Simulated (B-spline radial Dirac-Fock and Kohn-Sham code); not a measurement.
# Core and valence levels of No⁷³⁺

System: nobelium as No⁷³⁺, configuration 1s2 2s2 2p6 3s2 3p6 3d10 4s1; nuclear rms radius 5.8989 fm (A = 259).

These are calculated numbers from a B-spline atomic structure program; the model is multi-electron Dirac-Fock with separately optimised hole states, Breit and Lamb-shift corrections added in first order. Correlation energy is missing from these numbers. Energies are counted from the vacuum level. Subshells whose hole state is unreliable or did not converge are left out.

All terms are in eV, carry their sign (relaxation lowers the binding energy) and add up to the binding energy; ⟨r⟩ is the mean radius of the orbital in the initial state.

```csv
subshell,−ε (Koopmans),relaxation,Breit,QED,binding energy,⟨r⟩ (bohr)
K,155575.7,-66.90,-689.16,-373.08,154446.6,0.012
L1,34523.6,-24.62,-92.46,-66.82,34339.7,0.048
L2,33586.8,-28.27,-152.51,-9.40,33396.6,0.038
L3,27056.5,-21.04,-74.38,-9.84,26951.2,0.050
M2,12117.8,-4.74,-35.01,-2.98,12075.0,0.115
M3,10487.5,-3.17,-16.65,-3.12,10464.6,0.134
M4,9882.2,-4.77,-15.76,0.72,9862.4,0.114
M5,9570.2,-4.09,-10.93,0.01,9555.2,0.120
N1,6222.3,-0.33,-7.68,-5.73,6208.6,0.243
```

For the deepest level, K (1s), the Breit terms make up -0.446 % of the binding energy, QED -0.242 % and orbital relaxation -0.043 %.

Spin-orbit splittings: 2p 6445.4 eV, 3p 1610.4 eV, 3d 307.2 eV.

Going to the tabulated ground configuration of the next ion removes an electron from N1 (4s), computed at 6208.6 eV. NIST lists 6210 ± 90 eV as the ionisation energy of this species (theoretical), +1.42 eV from the computed value, within the stated uncertainty.
